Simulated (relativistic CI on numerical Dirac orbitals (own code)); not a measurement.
**Level scheme of Ts⁶¹⁺**

These numbers are calculated, not measured: Dirac-Coulomb-Breit CI, separate exchange-only KLI orbitals for each configuration, QED by a radiative potential, unscaled Slater integrals (own radial code, finite nucleus).

Configurations in the expansion (outside the closed core [Ar] 3d10): 4s2 4p6 4d10 4f10, 4s2 4p6 4d9 4f11, 4s2 4p6 4d8 4f12, 4s2 4p6 4d10 4f9 5s, 4s2 4p6 4d10 4f8 5s2, 4s2 4p5 4d10 4f11, 4s2 4p6 4d10 4f9 5p, 4s2 4p6 4d9 4f10 5s, 4s2 4p6 4d10 4f8 5s 5p, 4s2 4p4 4d10 4f12, 4s 4p6 4d10 4f11, 4s2 4p5 4d9 4f12, 4p6 4d10 4f12, 4s 4p6 4d9 4f12, 4p6 4d10 4f11 5s, 4p6 4d10 4f11 5p, 4p6 4d10 4f10 5s2. Levels of other configurations are missing.

| No. | Configuration | Term | J | E (eV) | % | Landé g | Lifetime (s) | jj configuration (%) |
| --- | --- | --- | --- | --- | --- | --- | --- | --- |
| 41 | 4s2 4p6 4d10 4f10 | 3P | 1 | 94.358 | 58 | 1.124 | 1.84e-06 | 4f5/2^5 4f7/2^5 (97) |
| 42 | 4s2 4p6 4d10 4f10 | 3H | 5 | 94.480 | 50 | 1.013 | 4.85e-06 | 4f5/2^5 4f7/2^5 (98) |
| 43 | 4s2 4p6 4d10 4f10 | 5I | 6 | 100.308 | 66 | 1.069 | 2.84e-07 | 4f5/2^4 4f7/2^6 (98) |
| 44 | 4s2 4p6 4d10 4f10 | 5I | 5 | 105.736 | 35 | 1.097 | 3.94e-07 | 4f5/2^4 4f7/2^6 (97) |
| 45 | 4s2 4p6 4d10 4f10 | 3K | 7 | 106.275 | 27 | 1.038 | 4.55e-07 | 4f5/2^4 4f7/2^6 (97) |
| 46 | 4s2 4p6 4d10 4f10 | 3K | 8 | 106.859 | 39 | 1.026 | 4.69e-07 | 4f5/2^4 4f7/2^6 (99) |
| 47 | 4s2 4p6 4d10 4f10 | 5I | 4 | 107.005 | 28 | 0.981 | 3.42e-07 | 4f5/2^4 4f7/2^6 (98) |
| 48 | 4s2 4p6 4d10 4f10 | 5F | 2 | 107.954 | 65 | 0.999 | 3.84e-07 | 4f5/2^4 4f7/2^6 (99) |
| 49 | 4s2 4p6 4d10 4f10 | 3G | 3 | 109.089 | 38 | 0.990 | 3.77e-07 | 4f5/2^4 4f7/2^6 (99) |
| 50 | 4s2 4p6 4d10 4f10 | 3P | 1 | 110.906 | 59 | 0.982 | 5.24e-07 | 4f5/2^4 4f7/2^6 (97) |
| 51 | 4s2 4p6 4d10 4f10 | 3M | 9 | 111.003 | 78 | 1.021 | 7.12e-07 | 4f5/2^4 4f7/2^6 (100) |
| 52 | 4s2 4p6 4d10 4f10 | 5S | 2 | 111.101 | 36 | 1.278 | 4.09e-07 | 4f5/2^4 4f7/2^6 (98) |
| 53 | 4s2 4p6 4d10 4f10 | 5G | 4 | 111.893 | 40 | 1.196 | 3.35e-07 | 4f5/2^4 4f7/2^6 (98) |
| 54 | 4s2 4p6 4d10 4f10 | 3G | 4 | 112.408 | 24 | 1.156 | 6.61e-07 | 4f5/2^4 4f7/2^6 (99) |
| 55 | 4s2 4p6 4d10 4f10 | 3L | 8 | 113.099 | 41 | 1.018 | 1.07e-06 | 4f5/2^4 4f7/2^6 (98) |
| 56 | 4s2 4p6 4d10 4f10 | 3K | 6 | 113.166 | 44 | 1.003 | 7.42e-07 | 4f5/2^4 4f7/2^6 (98) |
| 57 | 4s2 4p6 4d10 4f10 | 3F | 2 | 114.469 | 36 | 0.785 | 4.72e-07 | 4f5/2^4 4f7/2^6 (98) |
| 58 | 4s2 4p6 4d10 4f10 | 5D | 3 | 115.118 | 31 | 1.212 | 6.50e-07 | 4f5/2^4 4f7/2^6 (99) |
| 59 | 4s2 4p6 4d10 4f10 | 3K | 7 | 115.360 | 34 | 0.991 | 9.55e-07 | 4f5/2^4 4f7/2^6 (98) |
| 60 | 4s2 4p6 4d10 4f10 | 3I | 5 | 115.476 | 41 | 0.993 | 6.56e-07 | 4f5/2^4 4f7/2^6 (98) |
| 61 | 4s2 4p6 4d10 4f10 | 3P | 0 | 115.576 | 77 |  | 8.24e-07 | 4f5/2^4 4f7/2^6 (94) |
| 62 | 4s2 4p6 4d10 4f10 | 3I | 6 | 117.233 | 43 | 1.040 | 8.66e-07 | 4f5/2^4 4f7/2^6 (98) |
| 63 | 4s2 4p6 4d10 4f10 | 1N | 10 | 119.477 | 79 | 1.009 | 1.70e-06 | 4f5/2^4 4f7/2^6 (99) |
| 64 | 4s2 4p6 4d10 4f10 | 3H | 4 | 120.127 | 39 | 1.057 | 5.66e-07 | 4f5/2^4 4f7/2^6 (99) |
| 65 | 4s2 4p6 4d10 4f10 | 3H | 5 | 120.237 | 46 | 1.065 | 7.13e-07 | 4f5/2^4 4f7/2^6 (98) |
| 66 | 4s2 4p6 4d10 4f10 | 5D | 2 | 121.917 | 57 | 1.380 | 3.70e-07 | 4f5/2^4 4f7/2^6 (98) |
| 67 | 4s2 4p6 4d10 4f10 | 3F | 3 | 122.848 | 53 | 1.022 | 6.77e-07 | 4f5/2^4 4f7/2^6 (98) |
| 68 | 4s2 4p6 4d10 4f10 | 3K | 6 | 123.212 | 49 | 1.014 | 5.13e-07 | 4f5/2^4 4f7/2^6 (99) |
| 69 | 4s2 4p6 4d10 4f10 | 1L | 8 | 124.206 | 54 | 1.027 | 1.45e-06 | 4f5/2^4 4f7/2^6 (99) |
| 70 | 4s2 4p6 4d10 4f10 | 3G | 4 | 124.551 | 41 | 0.938 | 8.54e-07 | 4f5/2^4 4f7/2^6 (99) |

Energies count from the lowest computed level; lifetimes are radiative, by E1, M1, E2, M2 decay to levels of this space only. Filled j subshells are mostly left out of the jj labels.

The mean weight of the leading LS term, summed over parents, in these 30 levels is 47 %, and that of the leading jj configuration (from the same eigenvectors) 98 %, so jj coupling describes them better and the LS labels are nominal.

At this charge energies of transitions that change n are usually good to better than 1 %, and those within a shell (Δn = 0) to a few per cent.

LS names give the leading component of a level, which can be under half, so a name can repeat, a term be missing and a line seem to break the LS rules.

Run time: the run behind this took 24 s of wall time on one thread (processor not recorded).
